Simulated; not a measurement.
All-electron atom: the barium ion Ba4+ in [Kr] 4d10 5s2 5p4 (the NIST ground configuration).

Calculated with a radial shooting solver on a logarithmic mesh with Libxc functionals: Dirac Kohn-Sham, PBE, spin-unpolarised, spherical densities, finite nucleus; open shells fill j = l - 1/2 first; Fermi nuclear charge, rms radius 4.8378 fm.

Energy parts (hartree):
part                       energy
total                  -8135.3805
kinetic                 8684.2816
electron-nucleus      -19709.7926
Hartree                 3087.1185
exchange-correlation    -196.9881

Orbitals (lengths in bohr, moments of r in powers of bohr; r(max) is where P^2 peaks):
| orbital | occ. | eigenvalue (hartree) | <r> | <r^4> | r(max) |
|---|---|---|---|---|---|
| 1s1/2 | 2 | -1369.522 | 0.02558 | 2.075e-06 | 0.01642 |
| 2s1/2 | 2 | -217.6294 | 0.1093 | 0.0003458 | 0.09302 |
| 2p1/2 | 2 | -205.0944 | 0.09193 | 0.0002188 | 0.07107 |
| 2p3/2 | 4 | -191.0654 | 0.09792 | 0.0002686 | 0.07614 |
| 3s1/2 | 2 | -47.09717 | 0.2916 | 0.01438 | 0.2665 |
| 3p1/2 | 2 | -41.83472 | 0.2815 | 0.01351 | 0.2531 |
| 3p3/2 | 4 | -39.12260 | 0.2934 | 0.01579 | 0.2642 |
| 3d3/2 | 4 | -29.88882 | 0.2643 | 0.01237 | 0.2133 |
| 3d5/2 | 6 | -29.31065 | 0.2681 | 0.01299 | 0.2164 |
| 4s1/2 | 2 | -10.40420 | 0.6734 | 0.3819 | 0.6252 |
| 4p1/2 | 2 | -8.48975 | 0.6962 | 0.4559 | 0.6372 |
| 4p3/2 | 4 | -7.92327 | 0.7232 | 0.5303 | 0.6613 |
| 4d3/2 | 4 | -4.79347 | 0.7916 | 0.8641 | 0.6902 |
| 4d5/2 | 6 | -4.69676 | 0.8013 | 0.9070 | 0.6982 |
| 5s1/2 | 2 | -2.57446 | 1.576 | 11.01 | 1.447 |
| 5p1/2 | 2 | -2.04117 | 1.737 | 16.65 | 1.575 |
| 5p3/2 | 2 | -1.94994 | 1.799 | 19.11 | 1.634 |

The highest occupied level is 5p3/2 at -53.061 eV. The density falls to 0.001 e/bohr^3 at r = 3.38 bohr. Summed over all electrons, <r^2> = 33.17 bohr^2, which gives a Langevin (diamagnetic) susceptibility term of -26.3 x 10^-6 cm^3/mol.

Run time: the run behind this took 0.16 s of wall time on one thread (processor not recorded).
